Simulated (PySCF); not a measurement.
Isomers of C2H7NO. Gas-phase values, no solvent. One relaxed conformer stands for each flexible species; it need not be the lowest. Strings in code marks are SMILES.

The four lowest singlet excitations (Tamm–Dancoff). Level of theory: PySCF 2.14.0 with B3LYP-D3(BJ)/def2-TZVP. B3LYP has the VWN-RPA correlation part, as in Gaussian. Excitations are Tamm–Dancoff values on a coarser integration grid. The basis has no diffuse functions, so Rydberg states are missing or too high.

```json
[
 {"state": "S1", "energy (eV)": "6.30", "wavelength (nm)": "197", "oscillator strength": "0.008"},
 {"state": "S2", "energy (eV)": "6.89", "wavelength (nm)": "180", "oscillator strength": "0.082"},
 {"state": "S3", "energy (eV)": "7.23", "wavelength (nm)": "171", "oscillator strength": "0.032"},
 {"state": "S4", "energy (eV)": "7.63", "wavelength (nm)": "162", "oscillator strength": "0.006"}
]
```

Problem. Name which member gives these states.
A) `CNCO` (C–N–C–O torsion 171°, N–C–O–H torsion -49°)
B) `C[C@@H](N)O`
C) `COCN`

Solution. A, `CNCO` (C–N–C–O torsion 171°, N–C–O–H torsion -49°)
